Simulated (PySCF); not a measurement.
H3OSi, charge -1, singlet, geometry from GFN2-xTB (a state made from the parent by changing its charge), atoms displaced at random by about 0.02 Å a coordinate. Base run: PySCF with B3LYP/def2-SV(P).

The PySCF input:
```python
from pyscf import gto, scf, dft
from pyscf.geomopt import geometric_solver

mol = gto.Mole()
mol.atom = '''
    O     1.102486    0.001929   -0.166172
    Si   -0.404780    0.003593    0.067541
    H    -1.092637    1.328578   -0.097517
    H    -0.881112   -0.447751    1.410375
    H    -1.218646   -0.872730   -0.887405
'''
mol.basis = 'def2-sv(p)'
mol.charge = -1
mol.spin = 0
mol.verbose = 3
mol.build()

def method(m):
    mf = dft.RKS(m)
    mf.xc = 'b3lyp'
    return mf

conv, mol_eq = geometric_solver.kernel(method(mol), maxsteps=100)
print('optimisation converged:', conv)
print(mol_eq.tostring(format='xyz'))
mf = method(mol_eq)
mf.kernel()
```

The base run was repeated with changes; each row names its change, and settings that it needs were set with it.

```json
[
 {"change": "base", "ΔE vs base (kcal/mol)": "0.000", "optimiser steps": "5", "core-seconds (rough)": "9", "outcome": "converged"},
 {"change": "coordsys = cart", "ΔE vs base (kcal/mol)": "0.000", "optimiser steps": "10", "core-seconds (rough)": "10", "outcome": "converged"},
 {"change": "trust = 0.5", "ΔE vs base (kcal/mol)": "0.000", "optimiser steps": "5", "core-seconds (rough)": "8", "outcome": "converged"},
 {"change": "convergence_set = GAU_LOOSE", "ΔE vs base (kcal/mol)": "0.000", "optimiser steps": "5", "core-seconds (rough)": "9", "outcome": "converged"},
 {"change": "convergence_set = GAU_VERYTIGHT", "ΔE vs base (kcal/mol)": "-", "optimiser steps": "-", "core-seconds (rough)": "-", "outcome": "not converged"},
 {"change": "coordsys = dlc", "ΔE vs base (kcal/mol)": "0.000", "optimiser steps": "5", "core-seconds (rough)": "9", "outcome": "converged"},
 {"change": "trust = 0.02", "ΔE vs base (kcal/mol)": "0.000", "optimiser steps": "5", "core-seconds (rough)": "9", "outcome": "converged"}
]
```
